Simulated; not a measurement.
Species: C2HBCl, SMILES `C#C[B-]Cl` (charge -1, multiplicity 3).

Give a relaxed geometry from B3LYP-D3(BJ)/def2-TZVPD.

This is not unique; one that fits is the end point of this relaxation (other conformers can exist; outside a Z-matrix the atoms follow the SMILES, hydrogens last).
Z-matrix (Å, degrees):
```
C
C 1 1.2576
H 2 1.0751 1 143.79
B 1 1.4397 2 173.08 3 -137.58
Cl 4 1.8178 1 130.73 2 -133.55
```
